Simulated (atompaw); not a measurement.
# PBE PAW (atompaw) dataset for Al, non-relativistic all-electron reference.

```
Element                 : aluminium
Generator               : atompaw 4.2.0.5
Type                    : PAW
Functional              : PBE
Relativity              : non-relativistic
Frozen core             : [Ne]
Valence charge          : 3
Reference configuration : 3s2 3p1
Partial waves           : 3s (bound): rc 2.60 bohr; 3s channel at 3.7 Ry: rc 2.60 bohr; 3p (bound): rc 2.70 bohr; 3p channel at 5.05 Ry: rc 2.70 bohr
Local potential         : troulliermartins scheme with l = 2 at 0.5 Ry, radius 1.85 bohr
Core correction         : smooth core density matched at 1.45 bohr
Augmentation charge     : besselshape compensation charge, radius 2.25 bohr; PAW radius 2.70 bohr; waves and projectors: custom polynom2 7 10 vanderbiltortho
```

Calculated quality:

```
Cutoffs needed                                           : 8 Ry and 18 Ry (the cutoffs (Ry, on a coarse ladder) from which the occupation-weighted sum of valence levels, in a spherical-Bessel basis at the reference potential, stays within 10 and 1 mRy of its value at 400 Ry)
Ghost test                                               : no extra level below or beside the all-electron valence levels (s, p, d, f tested) (spherical-Bessel basis up to 400 Ry, 20 bohr box)
Lowest eigenvalue of the overlap operator                : 0.68 (s channel)
Overlap eigenvalues printed by atompaw (projector basis) : 0.632, 1.05, 236, 3.17e+05
Share of each valence orbital outside the PAW sphere     : 3s 38 %, 3p 64 %
```

Generation and tests took about 0.59 s on one core of a shared server CPU.
